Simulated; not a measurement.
All-electron atom: Rg in [Rn] 5f14 6d9.5 7s1.5 (fractional occupations, a model configuration).

Calculated with a radial shooting solver on a logarithmic mesh with Libxc functionals: scalar-relativistic Kohn-Sham, PBE, spin-unpolarised, spherical densities, finite nucleus; Fermi nuclear charge, rms radius 6.05 fm (estimated from 0.836 A^(1/3) + 0.57 fm).

Energy parts (hartree):
| part | energy |
|---|---|
| total | -45781.1831 |
| kinetic | 60105.2565 |
| electron-nucleus | -121585.2470 |
| Hartree | 16369.6922 |
| exchange-correlation | -670.8848 |

Orbitals (lengths in bohr, moments of r in powers of bohr; <r^-3> diverges for s and p1/2; r(max) is where P^2 peaks; r(90%) holds 90 % of the orbital's charge):
orbital  occ.  eigenvalue (hartree)  r(90%)    r(max)  <r^-3>
1s          2             -6889.803  0.0190  0.005403       -
2s          2             -1396.032  0.0663   0.03492       -
2p          6             -1055.926  0.0692   0.03224  111200
3s          2             -372.9578   0.161    0.1010       -
3p          6             -282.0957   0.178    0.1092   29140
3d         10             -225.7880   0.169   0.09050    2592
4s          2             -105.7261   0.333    0.2238       -
4p          6             -76.31499   0.376    0.2499    8422
4d         10             -54.88469   0.397    0.2526   705.6
4f         14             -34.83435   0.390    0.2131   165.5
5s          2             -26.95889   0.649    0.4468       -
5p          6             -17.20882   0.754    0.5109    2383
5d         10              -9.45138   0.868    0.5624   175.5
6s          2              -4.65348    1.34    0.8908       -
5f         14              -2.34985    1.10    0.6256   29.28
6p          6              -2.08877    1.71     1.084   458.0
7s        1.5              -0.31568    3.78     2.144       -
6d        9.5              -0.25177    2.84     1.440   17.10

The highest occupied level is 6d at -6.851 eV. Summed over all electrons, <r^2> = 78.82 bohr^2, which gives a Langevin (diamagnetic) susceptibility term of -62.4 x 10^-6 cm^3/mol. The density falls to 0.001 e/bohr^3 at r = 4.36 bohr. The electron density at the nucleus is 3.697e+07 e/bohr^3 (large components only).

The run behind this took 0.16 s on one thread (processor not recorded).
